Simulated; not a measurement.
Reaction (formal exchange of groups at a C–N bond): `NC=[Se]` + `BC` → `CBC=[Se]` + NH₃

Gas-phase electronic energies from the program, PBE0-D4/def2-TZVP geometries. CCSD(T)/CBS is the MP2 limit (def2-TZVPP, def2-QZVPP) plus CCSD(T) − MP2 in def2-TZVPP, frozen cores. This one scheme is used for every species. For Se outer-core shells are correlated without core-valence functions, which leaves a few kJ/mol of doubt a bond. Scalar relativity is left out up to krypton. Each species was taken in one conformer, which may not be the lowest.

`NC=[Se]`:

Cartesian coordinates in Å:
```
N 0.491 -0.034 0.558
C -0.304 0.124 -0.494
Se -1.819 -0.759 -0.802
H 1.335 0.501 0.669
H 0.244 -0.707 1.267
H 0.054 0.875 -1.198
```

`BC`:

```xyz
7

B    -0.094    0.030    0.874
C    -0.004    0.001   -0.672
H     0.211    1.011    1.490
H    -0.405   -0.950    1.490
H    -0.102    0.972   -1.161
H     1.034   -0.326   -0.861
H    -0.641   -0.738   -1.161
```

`CBC=[Se]`:

Cartesian coordinates in Å:
```
C 0.353 1.165 0.175
B 0.395 -0.400 0.140
C -0.641 -1.252 -0.593
Se -1.806 -1.558 0.696
H 1.159 1.524 -0.479
H 0.580 1.554 1.171
H -0.584 1.600 -0.177
H 1.300 -0.989 0.667
H -0.756 -1.643 -1.600
```

NH₃:

```xyz
4

N    -0.232   -0.086    0.135
H    -0.280    0.896   -0.108
H     0.600   -0.212    0.699
H    -0.089   -0.599   -0.725
```

```tsv
species	CCSD(T)/CBS(def2) energy (Eh)
`NC=[Se]`	-2495.24969
`BC`	-65.83255
`CBC=[Se]`	-2504.57879
NH₃	-56.50880
```

Q: Work out ΔE.

A: ΔE = (-2504.57879) + (-56.50880) − (-2495.24969) − (-65.83255) = -0.00535 Eh = -3.4 kcal/mol.

Largest T1 diagnostic among the species: 0.018.

From BLYP to BHLYP (50 % exact exchange), in def2-TZVPP and without D4, ΔE moves by +2.3 kcal/mol. In def2-TZVPP, CCSD(T) changes the Hartree–Fock value by −9.8 kcal/mol (the triples alone add −1.3 kcal/mol) and MP2 changes it by −9.7 kcal/mol. At CCSD(T), def2-SVP lies +3.9 kcal/mol from the extrapolated value and def2-TZVPP +0.2 kcal/mol.

Wall-clock times of runs on species here (4 to 9 atoms): CCSD(T)/def2-SVP single point (4 runs), 0.51 to 8 s each on 2 threads; CCSD(T)/def2-QZVPP single point (2 runs), 6.5 to 10 s each on 2 threads, plus one NVIDIA H100 GPU for one of the runs; CCSD(T)/def2-TZVPP single point (4 runs), 1.6 s to 2.7 min each on 2 threads; PBE0-D4/def2-TZVP vibrational analysis (4 runs), 7.5 s to 3.2 min each on 2 threads. They ran on AMD EPYC 7R13 or Arm Neoverse V1 (where recorded). Some hosts and some GPUs were shared, so the times are rough. The program was a development build.
